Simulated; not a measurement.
All-electron atom: Db I in [Rn] 5f14 6d2 7s2 7p1 (not the ground configuration). All-electron calculation, scalar-relativistic Kohn-Sham, LDA (Slater exchange, Perdew-Wang correlation), spin-polarised, spherical densities, finite nucleus; open shells are filled with parallel spins first (spin-orbit coupling, left out, can overturn this in heavy ions); Fermi nuclear charge, rms radius 5.96 fm (estimated from 0.836 A^(1/3) + 0.57 fm). Program: a radial shooting solver on a logarithmic mesh with Libxc functionals.

Unscreened Slater integrals over Kohn-Sham orbitals (eV). They are taken over the spin-up orbitals.

\begin{tabular}{lr}
integral & value \\ \hline
F0(7p,7p) & 5.3712 \\
F2(7p,7p) & 2.8694 \\
F0(7p,6d) & 6.5487 \\
F2(7p,6d) & 2.3536 \\
G1(7p,6d) & 1.5772 \\
G3(7p,6d) & 1.1178 \\
F0(7p,7s) & 6.2930 \\
G1(7p,7s) & 3.0682 \\
F0(7p,5f) & 7.0640 \\
F2(7p,5f) & 0.84003 \\
G2(7p,5f) & 0.19741 \\
G4(7p,5f) & 0.17511 \\
F0(6d,6d) & 10.536 \\
F2(6d,6d) & 5.4218 \\
F4(6d,6d) & 3.5493 \\
F0(6d,7s) & 9.0683 \\
G2(6d,7s) & 3.6004 \\
F0(6d,5f) & 13.515 \\
F2(6d,5f) & 3.7169 \\
F4(6d,5f) & 1.8199 \\
G1(6d,5f) & 1.5808 \\
G3(6d,5f) & 1.2700 \\
G5(6d,5f) & 0.98082 \\
F0(7s,7s) & 8.2603 \\
F0(7s,5f) & 10.561 \\
G3(7s,5f) & 0.47803 \\
F0(5f,5f) & 27.448 \\
F2(5f,5f) & 13.731 \\
F4(5f,5f) & 9.0328 \\
F6(5f,5f) & 6.6620 \\
\end{tabular}

Derived for the open shells (J is the average intra-shell exchange parameter used in DFT+U). 6d: Racah B = F2/49 - 5 F4/441 = 0.07041 eV, C = 35 F4/441 = 0.2817 eV, C/B = 4.00, F4/F2 = 0.655, J = (F2 + F4)/14 = 0.6408 eV. 7p: J = F2/5 = 0.5739 eV.

Time and hardware: the calculation behind this took 0.38 s of wall time on one thread (processor not recorded).
